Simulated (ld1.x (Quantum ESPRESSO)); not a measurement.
**Building the RRKJ potential for calcium (Ca) (LDA (PZ), scalar-relativistic).**

The input file (ld1.x (Quantum ESPRESSO) 7.5):

```
&input
   title='Ca', zed=20., rel=1, dft='PZ', iswitch=3,
   config='[Ar] 3d0 4s0.5 4p0',
   nld=3, rlderiv=4.00, eminld=-3.0, emaxld=5.0, deld=0.02
 /
 &inputp
   pseudotype=2, tm=.false., rho0=0.005, lloc=2,
   nlcc=.true., new_core_ps=.true.,
   file_pseudopw='Ca.UPF', file_wfcaegen='ae.wfc', file_wfcncgen='nc.wfc', file_beta='beta', file_chi='chi'
 /
3
4S  1  0   0.50   0.00  2.90  2.90  0.0
4P  2  1   0.00   0.00  3.70  3.70  0.0
3D  3  2   0.00   0.00  2.90  2.90  0.0
 &test
   configts(1)='3d0 4s0.5 4p0'
 /
```

Command:

```bash
ld1.x < Ca.in > Ca.out
```

Resulting log (shortened: banner, matrices, multipoles, cross overlaps and the repeated all-electron block are left out):

```
[... start of the log left out ...]
     Exc  =     -68.105560 Ry,     -34.052780 Ha,    -926.623352 eV

     normalization and overlap integrals

     s(1S/1S) =  1.000000  <r> =   0.0770  <r2> =    0.0080  r(max) =   0.0506
     s(2S/2S) =  1.000000  <r> =   0.3655  <r2> =    0.1583  r(max) =   0.3025
     s(2P/2P) =  1.000000  <r> =   0.3283  <r2> =    0.1335  r(max) =   0.2477
     s(3S/3S) =  1.000000  <r> =   1.1553  <r2> =    1.5414  r(max) =   0.9918
     s(3P/3P) =  1.000000  <r> =   1.2645  <r2> =    1.8851  r(max) =   1.0427
     s(3D/3D) =  1.000000  <r> =   1.8444  <r2> =    4.3697  r(max) =   1.2266
     s(4S/4S) =  1.000000  <r> =   3.3969  <r2> =   13.0507  r(max) =   3.0170
     s(4P/4P) =  1.000000  <r> =   4.0606  <r2> =   18.6855  r(max) =   3.5940

     ------------------------ End of All-electron run ------------------------

     --------------------- Generating NC pseudopotential ---------------------

      Generating local pot.: lloc=2, matching radius rcloc =   2.9000

      Computing core charge for nlcc:

       r > 2.63 : true rho core
      Core charge pseudized with two Bessel functions
      Integrated core pseudo-charge :   3.54
     Message from routine compute phi:
     negative determinant

      ld=   0.072597 f2ae  0.367638 faenor  0.340469
           0        1170        1169   99.909794755205951

 %%%%%%%%%%%%%%%%%%%%%%%%%%%%%%%%%%%%%%%%%%%%%%%%%%%%%%%%%%%%%%%%%%%%%%%%%%%%%%
     Error in routine compute_chi (1):
     n is too large
 %%%%%%%%%%%%%%%%%%%%%%%%%%%%%%%%%%%%%%%%%%%%%%%%%%%%%%%%%%%%%%%%%%%%%%%%%%%%%%

     stopping ...
```

The run stopped because the Bessel-function wave could not be built (negative determinant in compute_phi), and the routine for χ then failed on it.

The run took about 0.07 s on one core of a shared server CPU.
